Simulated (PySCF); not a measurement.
Magnetic susceptibility: closo-1,2-C2B8

Geometry:
| atom | x (Å) | y (Å) | z (Å) |
| --- | --- | --- | --- |
| B1 | 0.201 | 0.580 | -1.397 |
| C2 | -0.216 | 0.795 | 1.073 |
| B3 | 1.294 | 0.771 | 0.083 |
| B4 | 1.105 | -0.789 | -0.687 |
| B5 | -0.746 | -0.881 | -0.991 |
| B6 | 0.768 | -0.574 | 1.139 |
| C7 | -0.050 | 1.637 | -0.189 |
| B8 | -1.033 | -0.663 | 0.842 |
| B9 | 0.054 | -1.800 | 0.211 |
| B10 | -1.320 | 0.641 | -0.347 |
| H11 | 0.355 | 1.030 | -2.470 |
| H12 | -0.393 | 1.366 | 1.977 |
| H13 | 2.261 | 1.389 | 0.327 |
| H14 | 2.005 | -1.289 | -1.254 |
| H15 | -1.365 | -1.456 | -1.809 |
| H16 | 1.365 | -0.753 | 2.136 |
| H17 | -0.108 | 2.714 | -0.161 |
| H18 | -1.898 | -0.915 | 1.599 |
| H19 | 0.089 | -2.962 | 0.353 |
| H20 | -2.369 | 1.159 | -0.435 |

Theory: GIAO PBE0/def2-SVP magnetisability, rotational g tensor and spin-rotation constants, non-relativistic, gas phase (PySCF 2.14.0). Geometry: GFN2-xTB.

Problem. What are the magnetisability and the molar susceptibility?

Solution. Isotropic -2034 × 10⁻³⁰ J/T², or -122.5 × 10⁻⁶ cm³/mol; principal values -2442, -2321, -1340 × 10⁻³⁰ J/T², anisotropy 1047 × 10⁻³⁰ J/T² (root of half the summed squared differences of the principal values). The susceptibility is in cgs units.

Problem. Split it along the inertial axes a, b, c into diamagnetic and paramagnetic parts about the centre of mass, with the quadrupole moment.

Solution. 
```csv
axis,χ (10⁻⁶ cm³/mol),diamagnetic (10⁻⁶ cm³/mol),paramagnetic (10⁻⁶ cm³/mol),summed x² of all electrons (Å²),quadrupole Θ (D Å)
a,-80.7,-598.2,517.5,94.3,+2.34
b,-139.7,-697.7,558.0,70.8,-3.91
c,-147.1,-700.6,553.5,70.2,+1.58
```
Anisotropies 2χaa − χbb − χcc = +125.4 and 2χbb − χaa − χcc = -51.7 × 10⁻⁶ cm³/mol. Θ is traceless in Buckingham's convention.

Problem. And the rotational g tensor?

Solution. 
| axis | rotational constant (GHz) | g | nuclear part | electronic part |
| --- | --- | --- | --- | --- |
| a | 2.5726 | -0.0392 | 0.5863 | -0.6255 |
| b | 2.1051 | +0.0299 | 0.5818 | -0.5518 |
| c | 2.0900 | +0.0337 | 0.5773 | -0.5435 |

Asymmetric top; isotopes 11B, 12C, 1H; no vibrational averaging.

The PySCF run behind this (20 atoms in its input) took 53 s of wall time on one thread of AMD EPYC 7R43, with a peak memory of 0.83 GiB. The host was shared, so the time is rough.
